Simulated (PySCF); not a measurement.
This PySCF input asks for the NMR shieldings of `InChI=1S/C7H13FSi/c1-5(2)6-4-9-7(6)3-8/h6-7H,1,3-4,9H2,2H3/t6-,7+/m0/s1`; the geometry comes from GFN2-xTB.

```python
import basis_set_exchange as bse
import numpy as np
from pyscf import gto, dft
from pyscf.prop import nmr

atoms = """
C    -2.146539   -0.742268    0.920940
C    -1.399322   -0.087801    0.043094
C    -1.759661   -0.055447   -1.411105
C    -0.160983    0.635466    0.504843
C     0.528209    1.637028   -0.446848
Si    2.250485    1.100525    0.192580
C     1.063407   -0.273427    0.821756
C     1.105139   -1.538308   -0.011819
F     2.294804   -2.201800    0.199696
H    -3.027533   -1.287962    0.628134
H    -1.905219   -0.759808    1.970681
H    -0.954141   -0.454020   -2.025995
H    -2.653791   -0.646424   -1.591866
H    -1.953658    0.968592   -1.728579
H    -0.412075    1.161706    1.430235
H     0.376318    1.382819   -1.492988
H     0.199424    2.664988   -0.312567
H     2.809139    1.926264    1.261354
H     3.252790    0.716797   -0.795894
H     1.112893   -0.565255    1.871696
H     1.064896   -1.323922   -1.084151
H     0.305005   -2.238358    0.254385
"""
names = dict.fromkeys(["C", "Si", "F", "H"], "pcSseg-1")
basis = {el: gto.basis.parse(bse.get_basis(n, elements=[el], fmt="nwchem")) for el, n in names.items()}
mol = gto.M(atom=atoms, basis=basis, charge=0, verbose=0)
mf = dft.RKS(mol, xc="PBE0")
mf.grids.level = 2
mf.grids.alignment = dft.numint.BLKSIZE   # the property module wants whole blocks of grid points
mf.conv_tol = 1e-9
mf.kernel()

calc = nmr.RKS(mf)   # GIAO
C = mf.mo_coeff
Co = C[:, mf.mo_occ > 0]
resp = mf.gen_response(singlet=True, hermi=2)
def vind(x):   # induced exchange potential for any number of trial vectors
    d = np.einsum("pi,xij,qj->xpq", C, 2 * x.reshape(-1, C.shape[1], Co.shape[1]), Co, optimize=True)
    return np.einsum("xpq,pi,qj->xij", resp(d - d.transpose(0, 2, 1)), C, Co, optimize=True).ravel()
mo1, _ = nmr.rhf.solve_mo1(calc, with_cphf=vind)
sigma = calc.kernel(mo1)
for i, s in enumerate(sigma):   # ppm
    w = np.linalg.eigvalsh((s + s.T) / 2)
    print("%2d %-2s iso %8.1f  s11 %8.1f  s22 %8.1f  s33 %8.1f" % (i, mol.atom_pure_symbol(i), w.mean(), *w))
```

Task: What does it print?

Result: 
```
 0 C  iso     67.8  s11    -40.9  s22     97.0  s33    147.2
 1 C  iso     32.0  s11    -91.4  s22     31.7  s33    155.8
 2 C  iso    161.0  s11    150.0  s22    152.9  s33    180.0
 3 C  iso    147.3  s11    130.4  s22    148.2  s33    163.2
 4 C  iso    174.5  s11    153.4  s22    170.7  s33    199.3
 5 Si iso    391.5  s11    350.0  s22    402.3  s33    422.3
 6 C  iso    148.8  s11    129.7  s22    138.3  s33    178.5
 7 C  iso    101.8  s11     59.7  s22     81.5  s33    164.2
 8 F  iso    424.9  s11    399.5  s22    415.4  s33    459.9
 9 H  iso     26.3  s11     23.2  s22     25.1  s33     30.6
10 H  iso     26.7  s11     22.9  s22     25.0  s33     32.1
11 H  iso     30.0  s11     25.9  s22     30.2  s33     33.7
12 H  iso     29.8  s11     26.1  s22     28.2  s33     35.2
13 H  iso     29.7  s11     25.3  s22     28.7  s33     35.1
14 H  iso     28.2  s11     24.7  s22     27.8  s33     32.0
15 H  iso     30.0  s11     26.4  s22     29.5  s33     34.0
16 H  iso     30.3  s11     26.4  s22     26.8  s33     37.7
17 H  iso     27.0  s11     24.2  s22     24.7  s33     32.1
18 H  iso     27.2  s11     24.1  s22     24.8  s33     32.5
19 H  iso     29.3  s11     26.1  s22     27.9  s33     33.9
20 H  iso     27.0  s11     22.2  s22     27.6  s33     31.1
21 H  iso     26.5  s11     21.6  s22     27.5  s33     30.4
```

These numbers come from an equivalent density-fitted implementation of the same equations, which agrees with the script to about 0.01 ppm for H and up to a few tenths of a ppm for heavy atoms, so last digits may differ.

Task: Turn these shieldings into chemical shifts. δ = σ(ref) − σ, references computed at the same level: 13C (σ = 186.93 ppm) and 29Si (σ = 349.16 ppm) and 1H (σ = 31.72 ppm) vs TMS; 19F (σ = 170.95 ppm) vs CFCl3.

Result: Averaging equivalent atoms: C 1: 154.9; C 0: 119.2; C 7: 85.2; C 3: 39.7; C 6: 38.1; C 2: 26.0; C 4: 12.4; Si 5: -42.4; F 8: -254.0; H 9: 5.39; H 21: 5.21; H 10: 5.04; H 20: 4.75; H 17: 4.68; H 18: 4.55; H 14: 3.56; H 19: 2.42; H 11/12/13: 1.87; H 15: 1.76; H 16: 1.42 ppm. Unscaled 19F shifts against computed CFCl3 carry errors that often reach 10 to 50 ppm.

Size and cost of the density-fitted run: 225 basis functions, 2.1 min wall time on 1 thread of an Intel Xeon, shared host; peak memory 1.1 GiB.
